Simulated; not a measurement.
Input:

Input:
```yaml
crystal:
  periodic: [false, false, false]
  atoms:
    - {symbol: B, position_ang: [-0.63997598, -0.46592118, -0.04260013]}
    - {symbol: Br, position_ang: [-0.74773772, 1.20691781, -0.91323489]}
    - {symbol: Br, position_ang: [0.83916286, -1.14035765, 0.91932062]}
basis:
  gaussian:
    orbitals: def2-TZVP
hamiltonian:
  xc: {name: wB97X-V}
magnetization: {spin_polarized: true, initial_magnetization: 1}
relax: {f_tol: 0.003, max_steps: 100}
```

Predict the final energy.

-5172.67777 Eh (wB97X-V/def2-TZVP). The basis has 127 functions.
